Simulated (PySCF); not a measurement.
Spectrum to structure. The calculation used TDDFT PBE0/def2-SVPD, vertical, gas phase, core orbitals frozen in the response in PySCF. Geometries: GFN2-xTB, one conformer each.

```json
{"state": "S1", "ν̃ (cm⁻¹)": "43990", "f": "0.125", "main configurations (H = HOMO, L = LUMO)": "H→L (90%)"}
{"state": "S2", "ν̃ (cm⁻¹)": "47520", "f": "0.013", "main configurations (H = HOMO, L = LUMO)": "H→L+2 (70%), H→L+3 (12%), H→L+1 (11%)"}
{"state": "S3", "ν̃ (cm⁻¹)": "49110", "f": "0.017", "main configurations (H = HOMO, L = LUMO)": "H→L+1 (78%), H→L+3 (13%)"}
{"state": "S4", "ν̃ (cm⁻¹)": "50280", "f": "0.019", "main configurations (H = HOMO, L = LUMO)": "H→L+3 (62%), H→L+2 (15%)"}
{"state": "S5", "ν̃ (cm⁻¹)": "53030", "f": "0.085", "main configurations (H = HOMO, L = LUMO)": "H-1→L (50%), H→L+4 (32%)"}
{"state": "S6", "ν̃ (cm⁻¹)": "53340", "f": "0.053", "main configurations (H = HOMO, L = LUMO)": "H-2→L (58%), H→L+4 (18%), H-1→L (11%)"}
```

Problem. Which structure fits? All have the formula C4H8O2S.
A. `O=S1(=O)CCCC1`
B. `O=S(C)(CC=C)=O`
C. `C[C@@H]1CCS1(=O)=O`
D. `CO/C=C/[S@](C)=O`

Solution. D. Its S1, at 5.45 eV, is the lowest among the candidates; the nearest of the others has S1 at 6.39 eV. S1 is HOMO→LUMO (90%). Löwdin shares by element: HOMO oxygen 32% or more, sulfur 26%, carbon 21% or more (atoms not listed hold the other 20%); LUMO carbon 55% or more, sulfur 20% (atoms not listed hold the other 26%). At the same level the other candidates give, for their lowest levels:
- `C=CCS(C)(=O)=O`: 6.39 eV (f 0.176); 6.94 eV (f 0.023); 7.18 eV (f 0.001); 7.49 eV (f 0.068); 7.57 eV (f 0.059); T1 4.28 eV; HOMO -7.92, LUMO -0.72 eV
- `O=S1(=O)CCCC1`: 7.32 eV (f 0.012); 7.68 eV (f 0.001); 7.75 eV (f 0.014); 7.92 eV (f 0.001); 8.19 eV (f 0.002); T1 7.09 eV; HOMO -8.14, LUMO 0.25 eV
- `C[C@@H]1CCS1(=O)=O`: 7.41 eV (f 0.012); 7.69 eV (f 0.020); 7.94 eV (f 0.034); 8.00 eV (f 0.007); 8.12 eV (f 0.025); T1 7.13 eV; HOMO -8.26, LUMO 0.29 eV

Shape of the structure used: `[CH3:1][O:2]/[CH:3]=[CH:4]/[S@:5]([CH3:6])=[O:7]`: C1–O2–C3–C4 -1°, C3–C4–S5–C6 108°.
Triplets come from the Tamm–Dancoff approximation.

Timing: 4 timed runs behind this (TDDFT PBE0/def2-SVPD; inputs of 15 atoms) took 15 s to 1.8 min of wall time each, on one thread of AMD EPYC 9R45 or Intel Xeon at 2.7 GHz (where recorded). Some hosts were shared with other jobs, which can slow a run.
